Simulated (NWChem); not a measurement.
```csv
,SMILES,formula,geometry optimised at
A,ClC(=C=CF)C,C4H4ClF,PBE-D3(BJ)/def2-SVP
B,C#CB(O)O,C2H3BO2,PBE0/def2-SVP
C,[Si@@H](F)([SiH3])O,Si2H5OF,PBE0/def2-SVP
D,O1[SiH2]OCC1,C2H6O2Si,PBE0/def2-SVP
```

### Question
Rank by dipole moment, lowest first, as NWChem gives it at r2SCAN/6-31G*. Flexible species stand in one conformer each, which need not be the lowest.

### Answer
D (1.04 D), C (1.58 D), A (2.04 D), B (2.74 D)
